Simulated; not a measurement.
Results of a calculation; reference values are marked as such.
Species: Np32+. Configuration: [Kr] 4d10 4f14 5s1 (the NIST ground configuration).

Level of theory: non-relativistic Kohn-Sham, LB94 model potential, spin-polarised, spherical densities, point nucleus; open shells are filled with parallel spins first (spin-orbit coupling, left out, can overturn this in heavy ions); relativity is left out, which matters for an element this heavy (a radial shooting solver on a logarithmic mesh with Libxc functionals).

Energy parts (eV):
part                   energy
kinetic             704783.92
electron-nucleus  -1611769.84
Hartree             213963.55
(The LB94 potential has no energy functional, so no total or exchange-correlation energy is given.)

Orbitals (lengths in bohr, moments of r in powers of bohr):
orbital  occ.  eigenvalue (eV)      <r^2>
1s up       1        -103943.0  0.0003525
1s down     1        -103942.4  0.0003525
2s up       1        -18866.98   0.005402
2s down     1        -18866.71   0.005402
2p up       3        -18302.85   0.003962
2p down     3        -18302.64   0.003962
3s up       1        -5464.415    0.03237
3s down     1        -5464.177    0.03237
3p up       3        -5185.822    0.02949
3p down     3        -5185.610    0.02949
3d up       5        -4664.644    0.02225
3d down     5        -4664.454    0.02225
4s down     1        -2045.740     0.1429
4s up       1        -2045.628     0.1427
4p down     3        -1915.745     0.1426
4p up       3        -1915.590     0.1424
4d down     5        -1673.385     0.1394
4d up       5        -1673.183     0.1391
4f down     7        -1338.218     0.1257
4f up       7        -1338.030     0.1253
5s down     0        -1056.294     0.4803
5s up       1        -1053.371     0.4809

The highest occupied level is 5s up at -1053.4 eV. The configuration is held as typed, so some empty levels lie below it. The spin density at the nucleus is 636.5 e/bohr^3 (1s 1.9, 2s 0.3, 3s 0.2, 4s 2.6, 5s 631.5). Summed over all electrons, <r^2> = 5.271 bohr^2, which gives a Langevin (diamagnetic) susceptibility term of -4.17 x 10^-6 cm^3/mol. The density falls to 0.001 e/bohr^3 at r = 1.31 bohr. Spin moment in Bohr magnetons: 1. The electron density at the nucleus is 5.807e+05 e/bohr^3.

Run time: the run behind this took 0.38 s (wall time) on one thread (processor not recorded).
